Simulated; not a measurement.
Reactions of `Cc1ccccc1C`.

Calculated with an electronic-structure code (gas phase, PBE0-D4/def2-TZVP geometries, no zero-point term in ΔE). CBS: MP2 limit from def2 TZ/QZ plus the TZ coupled-cluster correction, frozen cores. This one scheme is used for every species, atoms too. For atomizations the MP2-based limit and the directly extrapolated one differ by several kJ/mol either way, and by 10 to 25 for some Ge, Se and Sn compounds, so smaller differences from it don't rank the levels. DFT in def2-TZVPP. Open shells (•) are unrestricted, without spin–orbit coupling. Spin–orbit coupling would lower the free atoms: a little for C. Elements past krypton have def2 core potentials. Bonds to Zr are less sure, by a few kJ/mol each and by 10 to 20 or more in all where they break to atoms, as the def2 sets lack core-valence functions. Each species was taken in one conformer, which may not be the lowest.

```csv
reaction,ωB97X-V (kJ/mol),CCSD(T)/CBS(def2) (kJ/mol)
`Cc1ccccc1C` → `[CH2]` (triplet) + `Cc1ccccc1`,456,446
`Cc1ccccc1C` + H₂ → `Cc1ccccc1` + CH₄,-59,-57
`Cc1ccccc1C` + H₂O → `Cc1ccccc1O` + CH₄,12,25
`Cc1ccccc1C` + `BN[SiH2]F` → `BN(C)[SiH2]F` + `Cc1ccccc1`,43,45
`Cc1ccccc1C` → `Cc1cccc(C)c1`,1,1
`Cc1ccccc1C` + `N=C(O)CO` → `COCC(=N)O` + `Cc1ccccc1`,40,45
`Cc1ccccc1C` + `N=CCCl` → `C/N=C\CCl` + `Cc1ccccc1`,43,45
`Cc1ccccc1C` → 8 C• + 10 H•,8208,8188
`Cc1ccccc1C` + `[CH3][Zr]([NH2])([OH])[OH]` → `C[O][Zr]([CH3])([NH2])[OH]` + `Cc1ccccc1`,54,59
`Cc1ccccc1C` → `Cc1ccc(C)cc1`,2,2
```

Largest T1 diagnostic: 0.016, for `[CH3][Zr]([NH2])([OH])[OH]`.

Wall times of runs on species here (2 to 18 atoms): PBE0-D4/def2-TZVPP single point (17 runs), 0.05 to 10 s each on 2 to 4 threads, plus one NVIDIA H100 GPU for 7 of the runs; PBE0-D4/def2-TZVP vibrational analysis (11 runs), 0.15 s to 4.1 min each on 2 to 4 threads, plus one NVIDIA H100 GPU for 4 of the runs. They ran on various AMD EPYC and Arm Neoverse processors (where recorded). Some hosts and some GPUs were shared with other jobs. The program was a development build.
